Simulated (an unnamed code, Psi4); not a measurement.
Psi4 was given this input:
```
memory 2 GB

molecule mol {
1 1
  N     0.622998   -1.540362    0.082508
  Si    1.739642   -0.325330   -0.188978
  N     1.114053    1.225504   -0.168911
  Si   -0.602852    1.733003    0.009285
  N    -1.496396    0.255264   -0.127573
  Si   -1.160190   -1.396052    0.273509
  H     0.950289   -2.494756    0.133325
  H     3.130920   -0.594439   -0.434348
  H     1.747636    2.003855   -0.284121
  H    -0.887524    2.576302   -1.144453
  H    -0.674031    2.357173    1.327842
  H    -2.470034    0.410446   -0.340960
  H    -1.738564   -2.265472   -0.742995
  H    -1.415671   -1.738631    1.670112
}

set basis sto-3g
set reference rks
set scf_type pk
set puream true
set d_convergence 1e-8
set dft_radial_points 99
set dft_spherical_points 590

energy('bhhlyp')
print_variables()
```

### Question
Convert this to an input for the unnamed code.

### Answer
One answer among several that fit: 
Unnamed-code input:
```yaml
crystal:
  periodic: [false, false, false]
  atoms:
    - {symbol: N, position_ang: [0.62299801, -1.54036233, 0.08250806]}
    - {symbol: Si, position_ang: [1.73964170, -0.32533015, -0.18897763]}
    - {symbol: N, position_ang: [1.11405294, 1.22550422, -0.16891072]}
    - {symbol: Si, position_ang: [-0.60285170, 1.73300251, 0.00928528]}
    - {symbol: N, position_ang: [-1.49639650, 0.25526403, -0.12757313]}
    - {symbol: Si, position_ang: [-1.16019011, -1.39605226, 0.27350873]}
    - {symbol: H, position_ang: [0.95028882, -2.49475643, 0.13332461]}
    - {symbol: H, position_ang: [3.13092010, -0.59443914, -0.43434845]}
    - {symbol: H, position_ang: [1.74763573, 2.00385493, -0.28412092]}
    - {symbol: H, position_ang: [-0.88752388, 2.57630217, -1.14445312]}
    - {symbol: H, position_ang: [-0.67403132, 2.35717295, 1.32784228]}
    - {symbol: H, position_ang: [-2.47003439, 0.41044644, -0.34095973]}
    - {symbol: H, position_ang: [-1.73856370, -2.26547213, -0.74299525]}
    - {symbol: H, position_ang: [-1.41567068, -1.73863140, 1.67011209]}
basis:
  gaussian:
    orbitals: STO-3G
hamiltonian:
  xc: {name: BHLYP}
total_charge: 1
accuracy: high
```

Both were run: Psi4 gave -1025.196013 Eh and the unnamed code -1025.196014 Eh, 0.000 mEh apart.
